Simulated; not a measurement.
Coulomb parameter of the 5f shell of the berkelium ion Bk3+ in the model configuration [Rn] 5f7 6d1, as a second difference U = [E(n + 0.5) + E(n - 0.5) - 2 E(n)] / (0.5)^2 with all orbitals relaxed. "Bare": the charge of the atom changes with n. "Screened": the 6d shell takes up the change at fixed total charge, which measures U(5f,5f) + U(6d,6d) - 2 U(5f,6d). Calculated with a radial shooting solver on a logarithmic mesh with Libxc functionals: scalar-relativistic Kohn-Sham, SCAN, spin-unpolarised, spherical densities, finite nucleus; meta-GGA in the generalised Kohn-Sham scheme; Fermi nuclear charge, rms radius 5.82 fm (estimated from 0.836 A^(1/3) + 0.57 fm).

case              configuration  E - E(n) (eV)
start              [Rn] 5f7 6d1          0.000
bare +0.5        [Rn] 5f7.5 6d1        -16.215
bare -0.5        [Rn] 5f6.5 6d1         20.052
screened +0.5  [Rn] 5f7.5 6d0.5         -5.362
screened -0.5  [Rn] 5f6.5 6d1.5          6.078

U(bare) = 15.350 eV, U(screened by 6d) = 2.866 eV, against the Slater integral F0(5f,5f) = 22.000 eV with frozen orbitals.

Time and hardware: 5 timed runs behind this needed 0.15 s of wall time each, on one thread (processor not recorded).
